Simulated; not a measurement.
All-electron atom: Ag V in [Kr] 4d7.

Method: scalar-relativistic Kohn-Sham, LDA (Slater exchange, Perdew-Wang correlation), spin-polarised, spherical densities, point nucleus; open shells are filled with parallel spins first (spin-orbit coupling, left out, can overturn this in heavy ions); computed with a radial shooting solver on a logarithmic mesh with Libxc functionals.

Energy parts (eV):
part                       energy
total                 -144406.248
kinetic                149991.884
electron-nucleus      -346747.860
Hartree                 56220.869
exchange-correlation    -3871.142

Orbitals (lengths in bohr, moments of r in powers of bohr; <r^-3> diverges for s and p1/2; r(90%) holds 90 % of the orbital's charge):
orbital  occ.  eigenvalue (eV)      <r>  <r^-3>      <r^4>  r(90%)
1s up       1        -25357.03  0.03114       -  4.465e-06  0.0559
1s down     1        -25357.02  0.03114       -  4.465e-06  0.0559
2s up       1        -3784.559   0.1351       -  0.0007941   0.209
2s down     1        -3783.905   0.1351       -  0.0007940   0.209
2p up       3        -3402.814   0.1177    3774  0.0005685   0.192
2p down     3        -3402.296   0.1177    3774  0.0005684   0.192
3s up       1        -740.7183   0.3692       -    0.03727   0.544
3s down     1        -740.2614   0.3691       -    0.03720   0.544
3p up       3        -615.3791   0.3680   674.8    0.03982   0.554
3p down     3        -614.8838   0.3679   674.9    0.03972   0.554
3d up       5        -417.2174   0.3459   92.29    0.03810   0.548
3d down     5        -416.5630   0.3458   92.30    0.03794   0.547
4s up       1        -152.2815   0.9003       -      1.250    1.30
4s down     1        -149.8446   0.8996       -      1.249    1.30
4p up       3        -115.2163   0.9762   117.9      1.819    1.43
4p down     3        -112.7444   0.9763   118.2      1.829    1.44
4d up       5         -61.1598    1.196   11.02      4.772    1.83
4d down     2         -58.7899    1.205   10.92      4.991    1.85

The highest occupied level is 4d down at -58.790 eV. Spin moment in Bohr magnetons: 3.

The calculation behind this needed 0.25 s of wall time on one thread (processor not recorded).
